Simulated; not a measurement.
A made-up structure of C2H2NSi, doublet:

```csv
atom,x (Å),y (Å),z (Å)
C1,1.6934,-0.5958,-1.0441
N2,0.5142,-0.5462,-0.5409
Si3,-1.5412,-0.7807,0.1398
C4,-1.4770,0.8628,1.1209
H5,2.7947,-0.6378,-1.5115
H6,-1.9841,1.6977,1.8358
```

It is relaxed with PBE-D4/def2-SVP and then PBE0-D4/def2-TZVP. Atoms count as bonded within 1.22 times the sum of their covalent radii (H–H: 0.88 Å). The end point is not checked to be a true minimum.

Task: Does its bonding change? (Judge from chemistry; the calculation decides.)

Result: By the calculation: No: no bond forms or breaks.

Where it ends: The first stage lowers the energy by 1.43 eV in 7 steps. It ends as C₂H₂NSi ([CH][N][Si][CH]):
```tsv
atom	x (Å)	y (Å)	z (Å)
C1	1.5121	-0.5315	-0.9321
N2	0.4592	-0.4876	-0.4828
Si3	-1.3762	-0.6974	0.1246
C4	-1.3191	0.7700	1.0007
H5	2.4954	-0.5692	-1.3494
H6	-1.7714	1.5157	1.6389
```

Labels in which every atom is bracketed show which atoms are joined, not bond orders.

For scale, one of the runs: PBE0-D4/def2-TZVP relaxation, 142 basis functions, launched by `dft run in.yaml --threads 2 --pin off --events-out ev --progress --plain --max-ram 4352MiB`. Hardware: 2 CPU threads of an Arm Neoverse V1, shared host. Wall time about 41 s.
